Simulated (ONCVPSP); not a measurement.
Building the ONCV potential for Au (LDA (Perdew-Zunger), scalar-relativistic).

The input file (ONCVPSP 4.0.1):

```
# ATOM AND REFERENCE CONFIGURATION
# atsym  z   nc   nv     iexc    psfile
  Au 79.00   11    2        3      upf
#
#   n    l    f
    1    0    2.00
    2    0    2.00
    2    1    6.00
    3    0    2.00
    3    1    6.00
    3    2   10.00
    4    0    2.00
    4    1    6.00
    4    2   10.00
    4    3   14.00
    5    0    2.00
    5    1    6.00
    5    2   10.00
#
# PSEUDOPOTENTIAL AND OPTIMIZATION
# lmax
    2
#
#   l,   rc,      ep,       ncon, nbas, qcut
    0    1.35    0.26    4    8    5.10
    1    1.15    0.00    4    7    5.80
    2    1.65    0.00    4    8   10.70
#
# LOCAL POTENTIAL
# lloc, lpopt,  rc(5),   dvloc0
    4    5    0.85    6.00
#
# VANDERBILT-KLEINMAN-BYLANDER PROJECTORs
# l, nproj, debl
    0    2    3.60
    1    2    1.40
    2    3    1.30
#
# MODEL CORE CHARGE
# icmod, fcfact, rcfact
    0    0.00    0.00
#
# LOG DERIVATIVE ANALYSIS
# epsh1, epsh2, depsh
   -4.00    5.00    0.02
#
# OUTPUT GRID
# rlmax, drl
    6.00    0.01
#
# TEST CONFIGURATIONS
# ncnf
    4
# nvcnf
#   n    l    f
    3
    5    1    6.00
    5    2   10.00
    6    0    1.00
#
    2
    5    1    6.00
    5    2    9.00
#
    2
    5    1    6.00
    5    2    8.00
#
    3
    5    1    6.00
    5    2    9.00
    6    0    1.00
#
```

Command:

```bash
oncvpsp.x < Au.dat > Au.out
```

Resulting log (shortened: citation, most of the input echo, consistency checks and plot data are left out):

```
ONCVPSP  (Optimized Norm-Conservinng Vanderbilt PSeudopotential)
scalar-relativistic version 4.0.1

#   n    l    f        energy (Ha)
    1    0    2.00    -2.9668553E+03
    2    0    2.00    -5.2377072E+02
    2    1    6.00    -4.5296881E+02
    3    0    2.00    -1.2385043E+02
    3    1    6.00    -1.0331993E+02
    3    2   10.00    -8.1366661E+01
    4    0    2.00    -2.7103139E+01
    4    1    6.00    -2.0369892E+01
    4    2   10.00    -1.2289097E+01
    4    3   14.00    -3.3118721E+00
    5    0    2.00    -4.3124875E+00
    5    1    6.00    -2.5236812E+00
    5    2   10.00    -5.7402831E-01

Reference configufation results
  iterations    27
  all-electron total energy (Ha)   -1.90010125D+04

Begin loop to  construct optimized pseudo wave functions
and semi-local pseudopoentials for all angular momenta

   Wellstate for l =  0  n =  7
     eigenvalue =   0.2600
     asymptotic potential =   0.7600
     half-point radius =  4.9368

   Wellstate for l =  0  n =  8
     eigenvalue =   3.8600
     asymptotic potential =   4.3600
     half-point radius =  2.8765

Calculating optimized projector #   1

 for l=   0

    Fraction of norm inside rc  0.030050
    Optimizing pswf for qcut=   5.10 a_B^-1,  ecut=  12.98 Ha

optimize: ERROR ps0norm > uunorm, code will stop
```

The run stopped because the continuity conditions at rc already need more norm inside rc than the all-electron wave has, so norm conservation cannot be met.

The run took about 0.41 s on one core of a shared server CPU.
